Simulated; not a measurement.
Mo(CNH)(CO)5 (C6HMoNO5). The state is a singlet with charge 0. Geometry PBE-D4/def2-SVP.

Cartesian coordinates in Å:
```
Mo 0.251 0.200 -0.024
C -1.383 -1.102 0.132
N -2.308 -1.839 0.220
H -3.095 -2.466 0.294
C 1.845 1.470 -0.176
O 2.750 2.191 -0.263
C 1.149 -1.097 -1.336
O 1.656 -1.830 -2.078
C -0.659 1.487 1.290
O -1.174 2.214 2.032
C 1.157 -0.762 1.546
O 1.668 -1.306 2.433
C -0.668 1.151 -1.593
O -1.188 1.688 -2.479
```

In the def2 sets Mo takes a core potential, while STO-3G treats all electrons; there is no spin–orbit coupling. Single mean-field runs in def2-TZVP are fitted with def2-universal-jkfit.

**Question.** Estimate the orbital energies around the gap (eV) with HF/STO-3G, PBE-D4/def2-SVP, BLYP-D4/def2-TZVP, PBE0-D4/def2-TZVP, r2SCAN0-D4/def2-TZVP.

**Answer.** 
```tsv
orbital	HF/STO-3G	PBE-D4/def2-SVP	BLYP-D4/def2-TZVP	PBE0-D4/def2-TZVP	r2SCAN0-D4/def2-TZVP
HOMO−5	-11.94	-9.37	-9.47	-11.24	-11.57
HOMO−4	-11.86	-9.37	-9.46	-11.21	-11.50
HOMO−3	-11.86	-9.34	-9.46	-11.21	-11.50
HOMO−2	-3.04	-5.93	-5.91	-6.94	-7.09
HOMO−1	-2.97	-5.77	-5.76	-6.78	-6.93
HOMO	-2.97	-5.77	-5.76	-6.78	-6.93
LUMO	6.56	-2.32	-2.40	-1.64	-1.60
LUMO+1	6.72	-2.23	-2.31	-1.54	-1.49
LUMO+2	6.72	-2.23	-2.31	-1.54	-1.49
LUMO+3	7.63	-1.77	-1.86	-0.97	-0.88
LUMO+4	7.82	-1.65	-1.75	-0.85	-0.75
LUMO+5	7.82	-1.65	-1.75	-0.85	-0.75
```

Time and hardware: 5 timed runs behind this (inputs of 14 atoms) took 2 to 9 s of wall time each (median 5.5 s), on 2 threads of AMD EPYC 7R13, plus one NVIDIA H100 GPU for 3 of the runs. The hosts and some GPUs were shared with other jobs. The program was a development build.
